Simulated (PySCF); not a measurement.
# Dipole moment and polarisability of Cu(NCMe)H

Species: Cu(NCMe)H, C₂H₄CuN (singlet state).
Geometry (PBE0-D3(BJ)/def2-SVP, Å), atoms numbered from 1 in this order:
```xyz
8
C2H4CuN angstrom
Cu    -0.0113    0.0074   -2.8073
N     -0.0178   -0.0054   -0.9277
C     -0.0061   -0.0045    0.2275
C      0.0063   -0.0047    1.6748
H      0.2711    0.9952    2.0482
H      0.7448   -0.7312    2.0439
H     -0.9872   -0.2783    2.0586
H      0.0002    0.0214   -4.3180
```

Level: B3LYP/def2-SVPD (PySCF), static field, nuclei fixed, core orbitals frozen in the response. The polarisability tensor in these axes (au):

```
x   50.99  0.00  0.19
y    0.00 50.99 -0.11
z    0.19 -0.11 95.36
```

**Question.** Diagonalise the tensor; give its mean and Δα, where Δα² is half the sum of the squared differences of the eigenvalues.

**Answer.** Principal values 50.99, 50.99 and 95.36 au; mean 65.78 au = 9.75 Å³ = 10.85 × 10⁻⁴⁰ C²·m²/J; Δα = 44.36 au (67 % of the mean).

**Question.** What is the dipole moment, and where does it point?

**Answer.** (0.01, -0.04, 9.01) D, 9.01 D in size, pointing from the negative to the positive side. Measured along this direction, the outermost atoms are H8 at the negative end and H7, H6 and H5 at the positive end.

**Question.** How large is μ²/3kT at 350 K beside α?

**Answer.** In Gaussian units μ²/3kT = 560.40 Å³ against 9.75 Å³, a ratio of 57.49; the Debye molar polarisation (4π/3)N_A(α + μ²/3kT) is 1438.2 cm³/mol, leaving out the vibrational part.

**Question.** In TDDFT the mean static polarisability is Σ f/ω² over all singlet excitations (ω in hartree). How much of it do the 15 lowest give? Their energies (eV) and oscillator strengths: 3.59, 0.0196; 3.59, 0.0196; 4.28, 0.0015; 4.38, 0.0000; 4.38, 0.0000; 4.47, 0.0001; 4.47, 0.0001; 4.49, 0.0000; 4.55, 0.0001; 4.55, 0.0001; 5.20, 0.1598; 5.28, 0.0005; 5.28, 0.0006; 5.31, 0.0000; 5.31, 0.0000.

**Answer.** They add up to 6.72 au, 10.2 % of the 65.78 au; the largest single term is 4.37 au, from the state at 5.20 eV. Terms in order: 1.12, 1.13, 0.06, 0.00, 0.00, 0.00, 0.00, 0.00, 0.00, 0.00, 4.37, 0.01, 0.02, 0.00, 0.00 au. Higher excitations give the rest. The strengths listed sum to 0.202.

**Question.** Give the eigenvalues of the traceless quadrupole moment Θ = ½Σq(3rr − r²1), origin at the centre of nuclear charge.

**Answer.** -0.72, -0.70, 1.42 D·Å. The values depend on the origin, since the dipole doesn't vanish. The electronic extent ⟨r²⟩ about the same centre is 710 bohr², a root-mean-square distance of 1.96 Å for the 52 electrons.

**Question.** Rayleigh depolarisation ratio (linearly polarised light, static tensor)?

**Answer.** ρ = 3Δα²/(45ᾱ² + 4Δα²) = 5904.2/(194720 + 7872.3) = 0.0291.

Isolated species at its PBE0-D3(BJ)/def2-SVP geometry, gas phase.

The run behind these numbers computed excited states as well. On an Arm Neoverse V1 with one thread, no GPU (shared host), this took 12 s of wall time.
